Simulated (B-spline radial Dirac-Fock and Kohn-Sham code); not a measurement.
# Magnetic form factor of the 5d shell of Rn¹²⁺

System: Rn¹²⁺, [Xe] 4f14 5d6.

Level of theory: Dirac-Fock densities; a radial B-spline solver. ⟨j_K⟩ is the integral of the 5d radial density with the spherical Bessel function j_K(4πsr), s = sin θ/λ.

```
s (Å⁻¹)     ⟨j0⟩     ⟨j2⟩    ⟨j4⟩
      0   1.0000   0.0000  0.0000
   0.07   0.9623   0.0150  0.0001
   0.09   0.9383   0.0244  0.0002
   0.11   0.9091   0.0357  0.0005
   0.13   0.8750   0.0488  0.0009
   0.16   0.8161   0.0708  0.0020
    0.2   0.7259   0.1033  0.0046
   0.25   0.6016   0.1449  0.0102
   0.31   0.4487   0.1898  0.0211
   0.38   0.2838   0.2269  0.0393
   0.47   0.1173   0.2420  0.0686
   0.58  -0.0010   0.2139  0.1038
   0.71  -0.0401   0.1430  0.1288
   0.88  -0.0104   0.0512  0.1230
   1.09   0.0340  -0.0050  0.0772
   1.34   0.0405  -0.0058  0.0234
```

Radial moments of the shell: ⟨r²⟩ = 1.062, ⟨r⁴⟩ = 1.629, ⟨r⁶⟩ = 3.367 in powers of bohr.

Values without a named source are computed, but for edge energies of neutral atoms, which are taken from tables.
